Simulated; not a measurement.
# Which is lower?

The two ends of one reaction step of C$_{2}$H$_{8}$AlN, closed shell (PBE0-D4/def2-TZVP).

A:

| atom | x (Å) | y (Å) | z (Å) |
| --- | --- | --- | --- |
| Al1 | -1.0848 | 0.3533 | 0.7780 |
| N2 | 0.6463 | -0.5483 | 0.2338 |
| C3 | 0.6050 | -1.2679 | -1.0519 |
| C4 | -0.7808 | 2.1255 | 0.6797 |
| H5 | 1.2920 | 0.2362 | 0.1819 |
| H6 | -2.0882 | -0.8483 | 1.0360 |
| H7 | 0.9947 | -1.1627 | 0.9635 |
| H8 | 0.2875 | -0.5715 | -1.8275 |
| H9 | 1.5766 | -1.6902 | -1.3168 |
| H10 | -0.1312 | -2.0686 | -0.9855 |
| H11 | -1.5073 | 2.9025 | 0.9008 |
| H12 | 0.1903 | 2.5401 | 0.4080 |

B:

Al1  (-0.684, 0.527, -0.050)
N2  (0.560, -0.734, -0.121)
C3  (0.519, -1.993, -0.832)
C4  (-0.365, 2.145, 0.991)
H5  (-0.402, 3.035, 0.355)
H6  (-2.013, 0.238, -0.871)
H7  (1.428, -0.613, 0.379)
H8  (-0.433, -2.089, -1.359)
H9  (1.314, -2.077, -1.582)
H10  (0.605, -2.857, -0.160)
H11  (-1.135, 2.278, 1.757)
H12  (0.606, 2.139, 1.494)
(Å)

Computed with an electronic-structure code (basis: def2-TZVPP); correlated methods freeze the cores. B3LYP uses VWN-RPA correlation.

Q: Which structure is lower at CCSD(T), and by how much? (An estimate is asked for; the value comes from the calculation.)

A: Computed: B, by 216.1 kJ/mol (electronic energy, against the other). By their contacts, A is C₂H₈AlN ([CH2][AlH][NH2][CH3]) and B is C₂H₈AlN ([CH3][NH][AlH][CH3]).

All methods give the same order:

| method | E(B) − E(A) (kJ/mol) |
| --- | --- |
| SPW92 | -205.6 |
| PBE-D4 | -208.5 |
| BLYP-D4 | -211.3 |
| r2SCAN-D4 | -217.7 |
| B97M-V | -220.7 |
| PBE0-D4 | -219.1 |
| B3LYP-D4 | -220.3 |
| r2SCAN0-D4 | -224.5 |
| BHLYP-D4 | -231.5 |
| CAM-B3LYP-D4 | -228.9 |
| wB97X-V | -230.5 |
| wB97M-V | -223.4 |
| B2PLYP | -221.9 |
| PBE-QIDH | -225.9 |
| RPA on PBE | -212.5 |
| HF | -242.7 |
| MP2 | -222.6 |
| CCSD | -222.7 |
| CCSD(T) | -216.1 |

T1 diagnostic: at most 0.013. The restricted Hartree–Fock reference is unstable towards an unrestricted one at one or more of these structures.

Labels in which every atom is bracketed show which atoms are joined, not bond orders.

For scale, one of the runs: CCSD(T)/def2-TZVPP, 247 basis functions, launched by `dft run in.yaml --threads 4 --pin off --events-out ev --progress --plain --max-ram 9574MiB`. Hardware: 4 CPU threads of an Intel Xeon, shared host. Wall time 110 s; peak host memory 5 GiB.
